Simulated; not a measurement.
Pd3+, 43 electrons, occupied as [Kr] 4d7. Calculated with a radial shooting solver on a logarithmic mesh with Libxc functionals: Dirac Kohn-Sham, XLYP, spin-unpolarised, spherical densities, point nucleus; open shells fill j = l - 1/2 first.

Spin-orbit splittings of the eigenvalues, e(l+1/2) - e(l-1/2), with zeta = 2 splitting/(2l+1) and mean radii in bohr:

shell,occ.,splitting (eV),zeta (eV),<r> j=l-1/2,<r> j=l+1/2
2p,6,159.5,106.3,0.1171,0.1221
3p,6,27.80,18.54,0.3712,0.3820
3d,10,5.546,2.218,0.3555,0.3590
4p,6,4.616,3.077,1.004,1.033
4d,7,0.5750,0.2300,1.303,1.317
5p,0,0.5725,0.3816,2.760,2.820

Run time: the run behind this took 0.19 s of wall time on one thread (processor not recorded).
